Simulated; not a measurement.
Question: Neutral americium, 95 electrons, occupied as [Rn] 5f6 6d1 7s2 (not the ground configuration). Method: Dirac Kohn-Sham, LDA (Slater exchange, Perdew-Wang correlation), spin-unpolarised, spherical densities, finite nucleus; open shells are shared between the two j in proportion to 2j + 1; Fermi nuclear charge, rms radius 5.9048 fm; computed with a radial shooting solver on a logarithmic mesh with Libxc functionals.

Spin-orbit splittings of the eigenvalues, e(l+1/2) - e(l-1/2), with zeta = 2 splitting/(2l+1) and mean radii in bohr:

| shell | occ. | splitting (eV) | zeta (eV) | <r> j=l-1/2 | <r> j=l+1/2 |
|---|---|---|---|---|---|
| 2p | 6 | 4489 | 2993 | 0.04334 | 0.05399 |
| 3p | 6 | 1043 | 695.3 | 0.1315 | 0.1506 |
| 3d | 10 | 208.0 | 83.18 | 0.1295 | 0.1351 |
| 4p | 6 | 276.6 | 184.4 | 0.3016 | 0.3390 |
| 4d | 10 | 50.36 | 20.14 | 0.3343 | 0.3453 |
| 4f | 14 | 13.49 | 3.854 | 0.3314 | 0.3367 |
| 5p | 6 | 68.56 | 45.70 | 0.6486 | 0.7285 |
| 5d | 10 | 10.24 | 4.095 | 0.8072 | 0.8351 |
| 5f | 6 | 1.249 | 0.3570 | 1.265 | 1.309 |
| 6p | 6 | ? | ? | 1.534 | 1.789 |
| 6d | 1 | 0.5651 | 0.2260 | 3.035 | 3.290 |

Estimate the 6p splitting.

Answer: 11.16 eV (zeta = 7.443 eV).

Time and hardware: the run behind this took 0.28 s on one thread (processor not recorded).
